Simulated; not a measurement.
`B[SiH](F)S` + NH₃ → `N[SiH](F)S` + BH₃ at 400 K and 1 bar (cleavage of the Si–B bond).

Calculated with an electronic-structure code (gas phase, PBE0-D4/def2-TZVP geometries, no zero-point term in ΔE). CCSD(T)/CBS adds triple-zeta CCSD(T) − MP2 to the extrapolated MP2 energy (def2 sets, frozen cores). This one scheme is used for every species. Each species was taken in one conformer, which may not be the lowest. Close contacts that the SMILES don't draw, and that count in the energies: S···B 2.08 Å in `B[SiH](F)S`.

```tsv
species	CCSD(T)/CBS energy (Eh)	H − E (kJ/mol)	S (J/(mol·K))
`B[SiH](F)S`	-813.90318	141.1	346.4
NH₃	-56.50880	104.2	203.1
`N[SiH](F)S`	-843.89255	155.5	354.5
BH₃	-26.55200	82.6	199.4
```

H − E and S are ideal-gas, rigid-rotor, harmonic terms from PBE0-D4/def2-TZVP, for one conformer and one mirror image of each species. 1 Eh = 2625.50 kJ/mol, R = 8.31446 J/(mol·K).

Task: By hand: ΔE, ΔH, ΔS and ΔG.

Result: ΔE = (-843.89255) + (-26.55200) − (-813.90318) − (-56.50880) = -0.03257 Eh = -85.5 kJ/mol. Δ(H − E) = 155.5 + 82.6 − 141.1 − 104.2 = -7.2, so ΔH = -92.7 kJ/mol. ΔS = 354.5 + 199.4 − 346.4 − 203.1 = 4.4 J/(mol·K). ΔG = -92.7 − 400 × (4.4)/1000 = -94.5 kJ/mol.

Task: By hand: the equilibrium constant, and the temperature at which ΔG would vanish if ΔH and ΔS stayed fixed.

Result: log₁₀ K = −ΔG/(RT ln 10) = 12.3. ΔH and −TΔS have one sign here, so there is no such temperature.

The number of gas molecules stays the same, so ΔS is small and ΔH decides. A doubt of 5 kJ/mol in ΔE shifts log₁₀ K by 0.7 here. Other conformers and mirror images would add mixing entropy, several J/(mol·K) or more a flexible species. These are equilibria of isolated gas molecules and say nothing of rates. Largest T1 diagnostic: 0.013 (customary marks: 0.02 for closed shells, 0.045 for open ones).

ΔS is within the doubt of such terms, so its sign, and with it that verdict, could turn.

Wall times of runs on species here (4 to 8 atoms): PBE0-D4/def2-TZVP relaxation (4 runs), 2 to 36 s each; PBE0-D4/def2-TZVP vibrational analysis (4 runs), 3.5 to 95 s each. They ran on 2 threads of various AMD EPYC and Arm Neoverse processors (where recorded). Some hosts were shared with other jobs. The program was a development build.
